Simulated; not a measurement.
Born–Oppenheimer molecular dynamics of CH$_{8}$BNSi (12 atoms, charge 0, multiplicity 1). It starts from a relaxed structure.

Computed with RKS PBE0-D4/STO-3G.

```json
{
  "ensemble": "NVE (velocity Verlet)",
  "time step": "0.5 fs",
  "steps asked": "100",
  "starting velocities drawn for": "1000 K",
  "seed": "428858"
}
```

Frames 1 fs apart, positions in Å, forces in eV/Å.

Velocities at 30.0 fs (Å/ps):

```
B -1.18 3.30 1.14
N 0.82 -2.93 -4.27
C -0.32 0.93 5.80
Si 3.86 -0.29 -3.36
H -22.17 6.33 -12.33
H 5.56 -17.61 -7.17
H -32.58 -5.88 4.70
H 28.33 -6.07 14.55
H -26.62 16.29 -10.91
H -39.36 -46.97 42.62
H -25.40 19.90 20.21
H 9.72 36.42 19.87
```

```xyz
12
Properties=species:S:1:pos:R:3:forces:R:3 time_fs=30.0 energy_less_start_eV=0.522 T=600
B 0.891 0.917 1.161 0.18 -1.10 -2.45
N 0.158 0.252 0.186 -1.70 -1.09 1.31
C -1.330 -0.094 0.410 1.33 -0.63 1.84
Si 0.657 -0.658 -1.247 1.46 0.29 -1.25
H 1.984 1.110 0.926 1.26 0.21 -0.18
H 0.463 1.247 2.123 -1.23 0.73 2.01
H -1.668 -0.086 1.505 0.85 0.00 -1.57
H -1.883 0.633 -0.121 -1.40 1.47 -0.89
H -1.562 -1.070 -0.055 0.03 0.07 0.44
H 0.053 -1.968 -1.223 -0.10 0.02 0.11
H 2.116 -0.844 -1.365 -0.75 0.31 0.29
H 0.191 0.062 -2.433 0.06 -0.28 0.36
12
Properties=species:S:1:pos:R:3:forces:R:3 time_fs=31.0 energy_less_start_eV=0.628 T=520
B 0.890 0.920 1.161 -0.24 -1.35 -2.69
N 0.158 0.249 0.182 -1.63 -0.99 1.74
C -1.329 -0.093 0.417 1.37 -0.95 1.84
Si 0.662 -0.659 -1.250 -0.08 -0.73 -0.75
H 1.968 1.118 0.912 1.64 0.32 -0.22
H 0.462 1.233 2.126 -1.24 0.76 2.11
H -1.697 -0.091 1.502 1.05 0.03 -1.49
H -1.862 0.634 -0.112 -1.73 1.96 -1.15
H -1.588 -1.054 -0.063 0.16 -0.05 0.44
H 0.014 -2.013 -1.180 0.58 1.28 -0.15
H 2.088 -0.823 -1.343 0.14 0.11 0.16
H 0.201 0.097 -2.411 0.00 -0.38 0.18
12
Properties=species:S:1:pos:R:3:forces:R:3 time_fs=32.0 energy_less_start_eV=0.664 T=491
B 0.888 0.921 1.158 -0.49 -1.15 -2.01
N 0.157 0.245 0.179 -1.55 -0.94 2.02
C -1.328 -0.093 0.425 0.84 -0.24 0.65
Si 0.666 -0.659 -1.254 -1.51 -1.32 -0.20
H 1.968 1.128 0.897 1.44 0.32 -0.13
H 0.450 1.226 2.148 -0.82 0.50 1.26
H -1.715 -0.097 1.485 1.04 0.07 -0.86
H -1.857 0.654 -0.112 -1.31 1.39 -0.69
H -1.613 -1.038 -0.068 0.26 -0.16 0.39
H -0.020 -2.046 -1.138 1.05 2.05 -0.42
H 2.062 -0.801 -1.320 1.11 -0.07 0.05
H 0.211 0.128 -2.388 -0.06 -0.44 -0.05
12
Properties=species:S:1:pos:R:3:forces:R:3 time_fs=33.0 energy_less_start_eV=0.709 T=455
B 0.886 0.922 1.154 -0.43 -0.70 -0.95
N 0.155 0.240 0.178 -1.47 -0.92 2.16
C -1.326 -0.094 0.433 0.15 0.98 -1.28
Si 0.669 -0.660 -1.258 -2.49 -1.54 0.32
H 1.981 1.142 0.881 0.76 0.21 0.06
H 0.430 1.224 2.182 -0.21 0.14 0.01
H -1.723 -0.102 1.460 0.81 0.11 0.22
H -1.865 0.687 -0.119 -0.51 0.25 0.14
H -1.636 -1.023 -0.069 0.34 -0.26 0.30
H -0.043 -2.060 -1.101 1.32 2.38 -0.66
H 2.046 -0.779 -1.297 1.83 -0.20 -0.02
H 0.221 0.155 -2.365 -0.12 -0.45 -0.29
12
Properties=species:S:1:pos:R:3:forces:R:3 time_fs=34.0 energy_less_start_eV=0.815 T=375
B 0.884 0.922 1.149 -0.13 -0.24 -0.03
N 0.152 0.235 0.179 -1.35 -0.91 2.17
C -1.324 -0.093 0.441 -0.33 2.03 -3.13
Si 0.672 -0.662 -1.262 -2.69 -1.45 0.74
H 2.002 1.157 0.865 -0.08 0.04 0.29
H 0.408 1.224 2.217 0.33 -0.14 -1.09
H -1.724 -0.106 1.437 0.48 0.15 1.40
H -1.877 0.723 -0.126 0.18 -0.79 0.84
H -1.655 -1.011 -0.067 0.40 -0.30 0.21
H -0.054 -2.051 -1.070 1.39 2.32 -0.85
H 2.047 -0.760 -1.273 1.96 -0.26 -0.06
H 0.229 0.178 -2.346 -0.17 -0.45 -0.49
12
Properties=species:S:1:pos:R:3:forces:R:3 time_fs=35.0 energy_less_start_eV=0.883 T=323
B 0.882 0.922 1.144 0.20 0.10 0.55
N 0.148 0.229 0.180 -1.17 -0.87 2.07
C -1.322 -0.091 0.446 -0.67 2.59 -4.10
Si 0.673 -0.664 -1.265 -2.04 -1.02 1.06
H 2.022 1.173 0.852 -0.80 -0.13 0.47
H 0.389 1.221 2.241 0.69 -0.30 -1.78
H -1.720 -0.108 1.428 0.26 0.17 2.09
H -1.888 0.750 -0.124 0.59 -1.41 1.20
H -1.670 -1.002 -0.063 0.44 -0.30 0.13
H -0.052 -2.021 -1.047 1.26 1.90 -0.96
H 2.066 -0.742 -1.251 1.41 -0.28 -0.10
H 0.235 0.197 -2.330 -0.19 -0.45 -0.63
12
Properties=species:S:1:pos:R:3:forces:R:3 time_fs=36.0 energy_less_start_eV=0.823 T=368
B 0.880 0.921 1.139 0.43 0.27 0.78
N 0.144 0.223 0.183 -0.90 -0.78 1.87
C -1.321 -0.087 0.448 -1.04 2.61 -3.74
Si 0.675 -0.666 -1.268 -0.78 -0.16 1.25
H 2.034 1.188 0.843 -1.25 -0.27 0.57
H 0.377 1.216 2.248 0.85 -0.33 -2.03
H -1.714 -0.109 1.438 0.36 0.17 1.83
H -1.893 0.765 -0.111 0.70 -1.54 1.22
H -1.681 -0.996 -0.058 0.46 -0.28 0.08
H -0.038 -1.972 -1.033 0.89 1.06 -0.97
H 2.099 -0.728 -1.229 0.47 -0.27 -0.16
H 0.240 0.211 -2.321 -0.19 -0.49 -0.69
12
Properties=species:S:1:pos:R:3:forces:R:3 time_fs=37.0 energy_less_start_eV=0.700 T=462
B 0.878 0.921 1.136 0.50 0.25 0.67
N 0.139 0.215 0.188 -0.55 -0.65 1.59
C -1.320 -0.080 0.446 -1.35 2.10 -2.26
Si 0.675 -0.668 -1.271 0.74 1.20 1.28
H 2.034 1.200 0.840 -1.37 -0.34 0.57
H 0.372 1.208 2.237 0.82 -0.25 -1.86
H -1.704 -0.109 1.464 0.67 0.16 0.80
H -1.892 0.765 -0.086 0.50 -1.19 0.92
H -1.688 -0.992 -0.052 0.45 -0.22 0.07
H -0.016 -1.914 -1.028 0.24 -0.24 -0.86
H 2.136 -0.716 -1.209 -0.50 -0.27 -0.24
H 0.243 0.220 -2.319 -0.16 -0.55 -0.66
12
Properties=species:S:1:pos:R:3:forces:R:3 time_fs=38.0 energy_less_start_eV=0.656 T=495
B 0.877 0.922 1.132 0.41 0.04 0.22
N 0.133 0.208 0.194 -0.15 -0.48 1.23
C -1.321 -0.072 0.443 -1.31 1.06 -0.31
Si 0.676 -0.670 -1.274 2.22 2.90 1.16
H 2.022 1.209 0.842 -1.15 -0.33 0.48
H 0.376 1.198 2.208 0.59 -0.06 -1.26
H -1.687 -0.106 1.499 0.94 0.14 -0.39
H -1.886 0.755 -0.053 0.00 -0.36 0.33
H -1.690 -0.990 -0.045 0.42 -0.14 0.08
H 0.009 -1.858 -1.032 -0.60 -1.85 -0.64
H 2.168 -0.707 -1.191 -1.24 -0.28 -0.32
H 0.245 0.225 -2.322 -0.11 -0.63 -0.57
12
Properties=species:S:1:pos:R:3:forces:R:3 time_fs=39.0 energy_less_start_eV=0.735 T=436
B 0.876 0.922 1.129 0.19 -0.34 -0.54
N 0.127 0.200 0.200 0.24 -0.31 0.81
C -1.323 -0.064 0.440 -0.80 -0.33 1.51
Si 0.678 -0.671 -1.275 3.24 4.36 1.02
H 1.998 1.215 0.849 -0.60 -0.25 0.30
H 0.385 1.187 2.167 0.15 0.23 -0.26
H -1.662 -0.103 1.530 1.00 0.12 -1.28
H -1.881 0.741 -0.016 -0.73 0.78 -0.41
H -1.688 -0.990 -0.038 0.35 -0.05 0.09
H 0.028 -1.820 -1.041 -1.35 -3.22 -0.41
H 2.189 -0.700 -1.177 -1.66 -0.29 -0.38
H 0.245 0.223 -2.331 -0.05 -0.69 -0.45
12
Properties=species:S:1:pos:R:3:forces:R:3 time_fs=40.0 energy_less_start_eV=0.799 T=389
B 0.875 0.922 1.125 -0.13 -0.84 -1.43
N 0.121 0.192 0.207 0.60 -0.16 0.33
C -1.325 -0.055 0.438 -0.15 -1.50 2.70
Si 0.681 -0.671 -1.277 3.37 4.78 1.03
H 1.970 1.219 0.858 0.20 -0.10 0.04
H 0.395 1.179 2.123 -0.42 0.57 0.98
H -1.627 -0.098 1.548 0.85 0.08 -1.67
H -1.882 0.734 0.016 -1.33 1.71 -0.98
H -1.683 -0.990 -0.030 0.24 0.04 0.09
H 0.034 -1.812 -1.055 -1.54 -3.58 -0.35
H 2.194 -0.696 -1.165 -1.72 -0.29 -0.42
H 0.246 0.214 -2.345 0.01 -0.71 -0.33
12
Properties=species:S:1:pos:R:3:forces:R:3 time_fs=41.0 energy_less_start_eV=0.697 T=466
B 0.875 0.921 1.121 -0.55 -1.27 -2.04
N 0.116 0.184 0.214 0.90 -0.06 -0.21
C -1.327 -0.048 0.438 0.13 -1.75 2.87
Si 0.685 -0.669 -1.278 2.47 3.87 1.21
H 1.943 1.221 0.868 1.06 0.08 -0.22
H 0.401 1.175 2.089 -0.91 0.85 2.00
H -1.584 -0.093 1.552 0.52 0.04 -1.49
H -1.895 0.743 0.040 -1.34 1.76 -1.07
H -1.676 -0.990 -0.021 0.11 0.10 0.06
H 0.026 -1.837 -1.072 -1.02 -2.67 -0.47
H 2.183 -0.695 -1.158 -1.42 -0.28 -0.41
H 0.246 0.199 -2.361 0.05 -0.67 -0.22
```

Of the whole run (50 fs, mean temperature of the second half 497 K): The conserved energy stayed within 0.81 meV per atom of its start (net change 0.36 meV per atom), so the integration is sound. A run of 0.05 ps of so small a system gives no equilibrium averages. Limits of this set-up: minimal basis.

Run time: 2 min on 1 thread of Arm Neoverse V2, with other jobs on the host, peak memory 0.19 GiB.
